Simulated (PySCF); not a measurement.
## MP2, SCS-MP2 and SOS-MP2 from spin components

System: C₄H₁₄Al₂O₂, singlet, geometry from GFN2-xTB (such geometries of metal compounds can be far from the true shape). Level: MP2/STO-3G (PySCF). Sums are taken with unrounded values, so a last digit can differ.

Here is a job for PySCF.
```python
from pyscf import gto, scf, mp

mol = gto.M(
    atom='''
Al    1.39945989    0.03024722   -0.00093552
Al   -1.39945989   -0.03024722    0.00093552
O    -0.02594587    1.20046310    0.00049791
H    -0.04655351    2.15390639   -0.00009484
C     2.32675737    0.04789795    1.76131640
H     2.99709786   -0.81021845    1.85383065
H     1.68453308    0.03902273    2.64616284
H     2.96914623    0.92740210    1.85077888
C     2.32429823    0.05262761   -1.76442556
H     3.00396762   -0.79830224   -1.85477182
H     2.95681205    0.93890324   -1.85781076
H     1.68110833    0.03372054   -2.64841273
O     0.02594587   -1.20046310   -0.00049791
H     0.04655351   -2.15390639    0.00009484
C    -2.32429823   -0.05262761    1.76442556
H    -2.95681205   -0.93890324    1.85781076
H    -3.00396762    0.79830224    1.85477182
H    -1.68110833   -0.03372054    2.64841273
C    -2.32675737   -0.04789795   -1.76131640
H    -2.96914623   -0.92740210   -1.85077888
H    -1.68453308   -0.03902273   -2.64616284
H    -2.99709786    0.81021845   -1.85383065
''',
    basis='sto-3g',
    verbose=4,
)

mf = scf.RHF(mol)
mf.kernel()

pt = mp.MP2(mf, frozen=16)
pt.kernel()
print('E(MP2) = %.10f' % pt.e_tot)
mf.analyze()
```

It gave an SCF energy of -783.804679 Eh, a same-spin correlation energy of -0.038558 Eh and an opposite-spin one of -0.293279 Eh.

Q: Work out the MP2, SCS-MP2 (6/5 and 1/3) and SOS-MP2 (1.3 and 0) correlation and total energies.

A: MP2: -0.293279 + (-0.038558) = -0.331837 Eh, total -784.136516 Eh, as the program printed. SCS-MP2: 1.2 × (-0.293279) + (-0.038558)/3 = -0.364788 Eh, total -784.169467 Eh. SOS-MP2: 1.3 × (-0.293279) = -0.381263 Eh, total -784.185942 Eh. Opposite spins carry 88 % of the MP2 correlation; same-spin pairs are already kept apart by exchange.
